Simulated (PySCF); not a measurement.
# AcSF, singlet: molecular constants

These are results of PySCF, B3LYP, basis Ac Stuttgart RSC 1997 with ECP60, S def2-SVP, F def2-SVP (scalar-relativistic core potentials, no spin–orbit coupling, density fitting), not measurements.

The structure is a minimum.

```xyz
3
charge 0 multiplicity 1, angstrom
Ac    0.1479    0.2257    0.0000
S    -0.0050   -2.3004    0.0000
F    -1.8363    1.1195    0.0000
```

- Point group: Cs
- Bond lengths: Ac–F 2.176 Å, Ac–S 2.531 Å
- Bond angles: F–Ac–S 110.8°
- Principal quadrupole moments (Buckingham, traceless) about the centre of mass: -21.58, 4.81, 16.77 D Å
- Lowest empty level: -2.79 eV
- Principal polarisabilities: 53.6, 57.9, 121.8 bohr³
- Highest occupied level: -5.39 eV
- Entropy at 298.15 K and 1 bar: 310.3 J/(mol K)
- Rotational symmetry number: 1
- Zero-point energy: 6.2 kJ/mol
- Dipole moment: 8.91 D
- Rotational constants: 0.271, 0.07976, 0.06162 cm⁻¹
- Heat capacity Cp at 298.15 K: 52.5 J/(mol K)
- Enthalpy at 298.15 K above 0 K: 13.13 kJ/mol

Harmonic modes (masses in u: Ac 227.028, S 31.972, F 18.998):
```
symmetry  ω (cm⁻¹)  IR (km/mol)
      a'       114          8.8
      a'       397         60.2
      a'       527          104
```

Charges (e):
```csv
atom,Mulliken,Löwdin,polar tensor,Mayer order to Ac1
Ac1,0.68,0.14,1.59,–
S2,-0.28,0.09,-0.88,2.53
F3,-0.40,-0.23,-0.71,1.07
```

Mulliken populations on Ac1 (electrons outside its core potential): s 4.29, p 12.15, d 11.49, f 0.39.

Formally Ac is in oxidation state +3, with 0 electrons left for the f, d and s shells; the Mulliken f population is 0.39.

This need not be the most stable arrangement of these atoms. Spin–orbit coupling, left out here, can matter for elements this heavy.

The final relaxation and frequency run took 110 s on 4 threads of a shared Arm Neoverse V1 host, with 119 basis functions and 17 gradients; the process peaked at 1.5 GiB. Launch command: `OMP_NUM_THREADS=4 python axn.py task.json out`.
